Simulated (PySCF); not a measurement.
Species: C₅H₈FNSi.
Geometry (PBE0-D3(BJ)/def2-SVP, Å), atoms numbered from 1 in this order:
```xyz
16
C5H8FNSi angstrom
C     -2.8571   -0.1348   -0.7087
Si    -1.7545   -1.0183    0.5078
N     -0.0761   -0.4315    0.3455
C      0.6961    0.2085    1.3068
C      1.9207    0.5077    0.7650
C      1.9284    0.0412   -0.5868
C      0.6951   -0.5166   -0.7777
F      0.1737   -1.0990   -1.8501
H     -2.5062   -0.3202   -1.7351
H     -3.8954   -0.4921   -0.6278
H     -2.8445    0.9504   -0.5273
H     -1.7691   -2.4916    0.2819
H     -2.0995   -0.7165    1.9251
H      0.2968    0.3936    2.3012
H      2.7383    1.0107    1.2778
H      2.7287    0.1049   -1.3195
```

Level: CAM-B3LYP/def2-SVPD in PySCF, non-relativistic, on one gas-phase PBE0-D3(BJ)/def2-SVP geometry that isn't relaxed in the solvent. The solvent is an IEF-PCM continuum (van der Waals radii × 1.2). The model holds no explicit solvent molecules, cavitation or dispersion.

Gas phase at CAM-B3LYP/def2-SVPD: HOMO -7.40 eV, LUMO 1.09 eV, dipole 1.81 D.

Question: What does the continuum do to the energy, the frontier levels and the dipole at CAM-B3LYP/def2-SVPD in chloroform and dimethylsulfoxide?

Answer: 
```csv
solvent,ε,E(solvent) − E(gas) (kcal/mol),polarisation term (kcal/mol),distortion of the solute (kcal/mol),HOMO (eV),LUMO (eV),dipole (D)
chloroform,4.711,-2.25,-2.45,0.20,-7.47,1.26,2.20
dimethylsulfoxide,46.83,-3.16,-3.58,0.42,-7.51,1.28,2.37
```

The polarisation term is half the interaction of the solute with the surface charges that it induces; the rest is the cost of distorting the solute's density. The sum is the electrostatic part of solvation alone. The atom shares or the degeneracy of the LUMO differ from the gas phase in chloroform and dimethylsulfoxide, so that column needn't follow one orbital. From chloroform to dimethylsulfoxide the lowering changes by a factor 1.41, Onsager's factor (ε − 1)/(2ε + 1) by 1.36 and ε itself by 9.9.

Question: Which radius a makes the point-dipole formula ΔE = −[(ε − 1)/(2ε + 1)]·μ²/a³ give the value in dimethylsulfoxide, with the gas-phase dipole?

Answer: μ = 0.710 au and |ΔE| = 0.00504 Eh give a = 1.93 Å; the farthest nucleus lies 3.62 Å from the centroid of the nuclei, so such a sphere wouldn't even hold the nuclei. The formula assumes a rigid point dipole at the centre of a sphere.

Question: Give the dipole vector in the frame of the coordinates (D, pointing from negative to positive charge), gas and dimethylsulfoxide.

Answer: Gas (-1.63, 0.35, 0.70), solvent (-2.11, 0.45, 0.98). Its length changes by +31 % and its direction by 2°.

Question: How does the static polarisability (CAM-B3LYP/def2-SVPD, frozen core, with the continuum's full static response) change?

Answer: 
```
           medium  isotropic (au)  principal values (au)  ⟨r²⟩ of the electrons (bohr²)
              gas            89.5      69.4, 89.5, 109.6                         1164.8
       chloroform           110.7     86.3, 113.3, 132.4                         1164.2
dimethylsulfoxide           121.1     96.3, 125.3, 141.7                         1163.9
```

The isotropic value in dimethylsulfoxide is 1.35 times the gas-phase one; no cavity-field correction is applied. ⟨r²⟩ is taken about the centre of nuclear charge.

Run times: 3 timed runs behind this (TDDFT CAM-B3LYP/def2-SVPD; inputs of 16 atoms) needed 1.8 to 2.2 min of wall time each, on one thread (processor not recorded).
